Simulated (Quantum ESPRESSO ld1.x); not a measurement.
Species: Md4+. Configuration: [Rn] 5f11 (the NIST ground configuration). Method: Dirac Kohn-Sham, Engel-Vosko exchange with Perdew-Wang LDA correlation, spin-unpolarised, spherical densities, point nucleus; open shells fill j = l - 1/2 first; computed with ld1.x of Quantum ESPRESSO 7.5.

Normalised radial functions P(r) = r R(r) (large component), r in bohr:

| r | 6s1/2 | 6p3/2 | 5f5/2 |
|---|---|---|---|
| 0.0007715 | 0.0834 | 0.0011 | 0.0000 |
| 0.001029 | 0.0978 | 0.0019 | 0.0000 |
| 0.001384 | 0.1136 | 0.0033 | 0.0000 |
| 0.001845 | 0.1291 | 0.0054 | 0.0000 |
| 0.002481 | 0.1434 | 0.0091 | 0.0000 |
| 0.003309 | 0.1530 | 0.0149 | 0.0000 |
| 0.004449 | 0.1544 | 0.0243 | 0.0000 |
| 0.005934 | 0.1419 | 0.0384 | 0.0001 |
| 0.007978 | 0.1085 | 0.0596 | 0.0001 |
| 0.01064 | 0.0508 | 0.0880 | 0.0004 |
| 0.01431 | -0.0343 | 0.1240 | 0.0011 |
| 0.01908 | -0.1301 | 0.1600 | 0.0028 |
| 0.02565 | -0.2098 | 0.1830 | 0.0074 |
| 0.03421 | -0.2194 | 0.1680 | 0.0184 |
| 0.046 | -0.1114 | 0.0875 | 0.0441 |
| 0.06135 | 0.0983 | -0.0558 | 0.0961 |
| 0.08249 | 0.2940 | -0.2090 | 0.1938 |
| 0.11 | 0.2612 | -0.2384 | 0.3382 |
| 0.1479 | -0.0782 | -0.0454 | 0.5038 |
| 0.1973 | -0.4128 | 0.2510 | 0.5857 |
| 0.2652 | -0.2695 | 0.3241 | 0.4481 |
| 0.3538 | 0.3208 | -0.0218 | 0.0331 |
| 0.4756 | 0.6168 | -0.4575 | -0.5523 |
| 0.6344 | 0.0706 | -0.3856 | -0.9917 |
| 0.8529 | -0.8037 | 0.2443 | -1.0839 |
| 1.138 | -1.1113 | 0.8294 | -0.8706 |
| 1.529 | -0.7831 | 0.9342 | -0.5399 |
| 2.04 | -0.3285 | 0.6253 | -0.2630 |
| 2.743 | -0.0775 | 0.2653 | -0.0951 |
| 3.658 | -0.0098 | 0.0680 | -0.0239 |
| 4.918 | -0.0004 | 0.0078 | -0.0030 |

6s1/2: eigenvalue -107.29 eV, 5 radial nodes at r = 0.0128, 0.0542, 0.140, 0.306, 0.649 bohr, <r> = 1.20 bohr, 90 % of the charge inside 1.70 bohr. 6p3/2: eigenvalue -64.165 eV, 4 radial nodes at r = 0.0554, 0.155, 0.349, 0.772 bohr, <r> = 1.55 bohr, 90 % of the charge inside 2.23 bohr. 5f5/2: eigenvalue -53.556 eV, 1 radial node at r = 0.360 bohr, <r> = 0.987 bohr, 90 % of the charge inside 1.54 bohr.

Time and hardware: the calculation behind this took 1.3 s of wall time on one thread (processor not recorded).
